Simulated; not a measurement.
Values are calculated unless marked as measured or tabulated.
All-electron atom: Ac II in [Rn] 7s2. Code: a radial shooting solver on a logarithmic mesh with Libxc functionals. Model: Dirac Kohn-Sham, LDA (Slater exchange, Perdew-Wang correlation), spin-unpolarised, spherical densities, point nucleus.

Normalised radial functions P(r) = r R(r) (large component), r in bohr:

```
   r/bohr * 5p3/2, o 6s1/2, + 6p3/2 (the largest magnitude, 1.29, reaches the edge; | marks zero, & curves that meet)
  0.00275                             & o
 0.004444                             +*o
 0.007124                             |+&
  0.01151                             |& *
  0.01846                            o| +   *
  0.02983                          o  |  +    *
  0.04782                          o  | +   *
  0.07728                         * + | o
   0.1239                  *      +   |    o
   0.2002                         o   | + *
    0.321                        o    |     +        *
   0.5146                  *    +     |         o
   0.8317  *                    +     o
    1.333          o        *         |           +
    2.155                 o          *|               +
    3.455                           o *     +
    5.583                             &+
    8.951                             &
```

5p3/2: eigenvalue -170.74 eV, 3 radial nodes at r = 0.0651, 0.184, 0.439 bohr, <r> = 0.828 bohr, 90 % of the charge inside 1.18 bohr. 6s1/2: eigenvalue -47.665 eV, 5 radial nodes at r = 0.0163, 0.0667, 0.172, 0.380, 0.836 bohr, <r> = 1.60 bohr, 90 % of the charge inside 2.27 bohr. 6p3/2: eigenvalue -25.368 eV, 4 radial nodes at r = 0.0649, 0.183, 0.423, 0.979 bohr, <r> = 2.03 bohr, 90 % of the charge inside 2.93 bohr.

Run time: the run behind this took 0.19 s of wall time on one thread (processor not recorded).
